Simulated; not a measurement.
The mean radii <r> (bohr) of the occupied orbitals of an atom or ion are listed with their occupations. All-electron calculation, non-relativistic Kohn-Sham, PBE, spin-polarised, spherical densities, point nucleus. Program: a radial shooting solver on a logarithmic mesh with Libxc functionals.

| orbital | occ. | <r> |
|---|---|---|
| 1s up | 1 | 0.01739 |
| 1s down | 1 | 0.01739 |
| 2s up | 1 | 0.07294 |
| 2s down | 1 | 0.07294 |
| 2p up | 3 | 0.06155 |
| 2p down | 3 | 0.06155 |
| 3s up | 1 | 0.1825 |
| 3s down | 1 | 0.1825 |
| 3p up | 3 | 0.1733 |
| 3p down | 3 | 0.1733 |
| 3d up | 5 | 0.1506 |
| 3d down | 5 | 0.1506 |
| 4s up | 1 | 0.3936 |
| 4s down | 1 | 0.3935 |
| 4p up | 3 | 0.3943 |
| 4p down | 3 | 0.3943 |
| 4d up | 5 | 0.3936 |
| 4d down | 5 | 0.3935 |
| 4f up | 7 | 0.3879 |
| 4f down | 7 | 0.3874 |
| 5s up | 1 | 0.8203 |
| 5s down | 1 | 0.8193 |
| 5p up | 3 | 0.8562 |
| 5p down | 3 | 0.8557 |
| 5d up | 5 | 0.9473 |
| 5d down | 2 | 0.9485 |

Name the element and its charge. Open shells, if any, are filled with parallel spins first.

Answer. Z = 87, francium, charge +12: Fr12+ in [Xe] 4f14 5d7. The 1s radius gives Z: for a bare nucleus <r> = 1.5/Z, 0.01724 bohr for Z = 87, and screening makes it slightly larger (0.01739 here). The occupations add up to 75, and the charge is Z minus that.

The calculation behind this took 0.22 s of wall time on one thread (processor not recorded).
